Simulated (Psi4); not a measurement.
Psi4 was given this input:
```
memory 2 GB

molecule {
0 2
C    -0.01711389    0.13861103   -1.25945287
Si    0.00774095   -0.06609183    0.57241213
H    -0.92959358    0.22915764   -1.82227983
H     0.88009381    0.20740535   -1.84926448
H     0.03350168    1.24334789    1.24448153
H    -1.19792114   -0.77868484    1.00294438
H     1.20822931   -0.80760657    0.96706573
}

set {
  basis aug-cc-pvdz
  reference uhf
  freeze_core true
}

energy('ccsd(t)')
print_variables()
```

Question: Estimate the number of basis functions that CCSD(T)/aug-cc-pVDZ (Psi4 1.11) returns for this input.

Answer: 95

Question: What SCF-reference <S^2> does CCSD(T)/aug-cc-pVDZ give?

Answer: 0.761

Question: Estimate the total energy that CCSD(T)/aug-cc-pVDZ returns for this input.

Answer: -329.948118 Ha

These values belong to the state on which the SCF converged, which isn't shown to be the lowest.
